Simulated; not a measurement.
**Relaxing a trial structure of CH2AlClF**

The starting geometry of this gas-phase doublet was optimised with GFN2-xTB.

```yaml
atoms:
  - { symbol: C, position_ang: [0.3627, 0.3746, -0.3077] }
  - { symbol: Al, position_ang: [-1.2729, 0.2027, 0.9246] }
  - { symbol: Cl, position_ang: [1.1906, -0.1890, 1.2068] }
  - { symbol: F, position_ang: [-2.8901, 0.4810, 0.6394] }
  - { symbol: H, position_ang: [0.6077, -0.3495, -1.0870] }
  - { symbol: H, position_ang: [0.8197, 1.3278, -0.5783] }
```

Question: Where would you expect an optimisation with PBE0-D3(BJ)/def2-SVP to take it?

Answer: A bond breaks, leaving `[F][Al][CH2]Cl`. Contacts that open: Al2–Cl3 (2.51 → 3.12 Å).

The energy falls by 0.42 eV over 9 steps:

```json
{"step": "1", "E − E(last) (eV)": "0.416"}
{"step": "2", "E − E(last) (eV)": "0.196"}
{"step": "3", "E − E(last) (eV)": "0.086"}
{"step": "4", "E − E(last) (eV)": "0.041"}
{"step": "5", "E − E(last) (eV)": "0.015"}
{"step": "6", "E − E(last) (eV)": "0.001"}
{"step": "7", "E − E(last) (eV)": "0.000"}
{"step": "8", "E − E(last) (eV)": "0.000"}
{"step": "9", "E − E(last) (eV)": "0.000"}
```

Final geometry (Å):

```xyz
6

C     0.3427    0.2941   -0.0355
Al   -1.3498    0.1925    1.0164
Cl    1.7463   -0.1867    0.9651
F    -2.7331    0.6000    0.1683
H     0.2979   -0.3709   -0.9129
H     0.5137    1.3186   -0.4034
```

Frequencies at the end are all real (lowest 21 cm⁻¹). Open shells are spin-unrestricted. Run with an electronic-structure code, 45 s on 1 thread of Intel(R) Xeon(R) Platinum 8259CL CPU @ 2.50GHz (Skylake/Cascade Lake) (shared host).
